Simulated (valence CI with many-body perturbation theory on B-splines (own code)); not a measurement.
The numbers below are computed, except where a source is named.
No²⁸⁺: what each term of the Hamiltonian does

Method: configuration interaction combined with many-body perturbation theory (CI+MBPT): six valence electrons over a frozen Dirac-Fock core [Xe] 4f14, radial functions for each j: 7 s, 7 p, 8 d, 6 f, 4 g, 1 h, with the one-electron correlation potential Σ1 (screened to all orders), the two-electron term Σ2, the three-electron term Σ3, Breit, model QED; selected single and double excitations, second order for the rest, scaled by the run's own slope (own B-spline code, finite nucleus).

No measured spectrum was set against this ion. As an estimate, large intervals hold to a few tenths of a per cent, small ones and those within an open d or f shell to about a per cent. Not all symmetries were solved, so the list stops early. Among the levels kept, up to 510 cm⁻¹ of a level comes from second order outside the variational space, and about a tenth of that is noise between levels of different J, which matters for small intervals. Only levels of the ground parity were solved; by the run's estimate the other parity begins above the list, which can be wrong where configurations are misplaced.

Each rung adds one term. CI alone is the Dirac-Coulomb CI over the frozen core; QED comes last and gives the full result, which names the levels. Energies are above (5d3/2^4 5d5/2^2) J=4 on the same rung, in eV.

Levels are named by their leading jj configuration (3d3/2^4 stands for four electrons in 3d with j = 3/2), which in mixed levels can hold well under half, so a name can repeat and another be missing.

```tsv
Level	CI alone
(5d3/2^4 5d5/2^2) J=2	1.923
(5d3/2^4 5d5/2^2) J=0	6.579
(5d3/2^3 5d5/2^3) J=3	18.364
(5d3/2^3 5d5/2^3) J=4	18.943
(5d3/2^3 5d5/2^3) J=1	19.569
```

Q: What do these energies become with core correlation, Breit and QED?

A: (5d3/2^4 5d5/2^2) J=2 1.892 (-0.0316); (5d3/2^4 5d5/2^2) J=0 6.702 (+0.1237); (5d3/2^3 5d5/2^3) J=3 18.635 (+0.2710); (5d3/2^3 5d5/2^3) J=4 19.084 (+0.1409); (5d3/2^3 5d5/2^3) J=1 19.885 (+0.3157).

Q: How does the ionisation energy move along the ladder, and which term matters most?

A: CI alone 836.93, + Σ1 839.08, + Σ2 841.79, + Σ3 841.82, + Breit 841.50, + QED 841.54 eV. The largest step is Σ2, 2.71 eV. NIST lists 840 ± 4 eV (theoretical).

Timing: the run behind this took 36 min of wall time on one thread of Intel Xeon at 2.3 GHz. The host was shared, so the time is rough.
